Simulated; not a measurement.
Values are calculated unless marked as measured or tabulated.
Pa18+, 73 electrons, occupied as [Xe] 4f14 5d5. Level of theory: Dirac Kohn-Sham, PBE, spin-unpolarised, spherical densities, finite nucleus; open shells fill j = l - 1/2 first; Fermi nuclear charge, rms radius 5.6995 fm (a radial shooting solver on a logarithmic mesh with Libxc functionals).

Normalised radial functions P(r) = r R(r) (large component), r in bohr:

| r | 5s1/2 |
|---|---|
| 0.001845 | 0.2100 |
| 0.002422 | 0.2401 |
| 0.003154 | 0.2670 |
| 0.00414 | 0.2877 |
| 0.00539 | 0.2943 |
| 0.007075 | 0.2781 |
| 0.009213 | 0.2296 |
| 0.01209 | 0.1360 |
| 0.01575 | -0.0007 |
| 0.02067 | -0.1765 |
| 0.02713 | -0.3480 |
| 0.03533 | -0.4411 |
| 0.04637 | -0.3730 |
| 0.06038 | -0.0996 |
| 0.07925 | 0.3187 |
| 0.1032 | 0.6106 |
| 0.1355 | 0.4715 |
| 0.1764 | -0.1464 |
| 0.2315 | -0.8009 |
| 0.3039 | -0.7336 |
| 0.3957 | 0.1761 |
| 0.5194 | 1.2194 |
| 0.6763 | 1.4894 |
| 0.8877 | 0.9812 |
| 1.156 | 0.3769 |
| 1.517 | 0.0743 |
| 1.976 | 0.0071 |
| 2.593 | 0.0002 |

5s1/2: eigenvalue -629.78 eV, 4 radial nodes at r = 0.0157, 0.0647, 0.167, 0.380 bohr, <r> = 0.664 bohr, 90 % of the charge inside 0.932 bohr.

Timing: the run behind this needed 0.17 s on one thread (processor not recorded).
